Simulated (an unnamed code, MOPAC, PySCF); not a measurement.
Stepwise substitution at one centre (B CH3-SiH3). All species are isolated molecules in the gas phase. Strings in code marks are SMILES.

Quantity: redistribution energy (mixed species minus the weighted end members), in kcal/mol. Semi-empirical values (MOPAC) are differences of heats of formation.

Level 1: frozen-core MP2/cc-pVTZ // PBE0-D3(BJ)/def2-TZVP (unnamed code)
Level 2: B3LYP/6-31G* // PBE0-D3(BJ)/def2-TZVP (PySCF)
Level 3: PM3 // PBE0-D3(BJ)/def2-TZVP (MOPAC)
Level 4: PM7 // PBE0-D3(BJ)/def2-TZVP (MOPAC)

| species | level 2 | level 3 | level 4 |
|---|---|---|---|
| 2 of 3 CH3 replaced by SiH3: `CB([SiH3])[SiH3]` | 1.62 | 1.02 | 0.37 |
| 1 of 3 CH3 replaced by SiH3: `CB(C)[SiH3]` | 1.14 | 1.47 | 0.44 |

Question: What does level 1 give for each?

Answer: 
- 2 of 3 CH3 replaced by SiH3: `CB([SiH3])[SiH3]`: 2.55
- 1 of 3 CH3 replaced by SiH3: `CB(C)[SiH3]`: 1.85
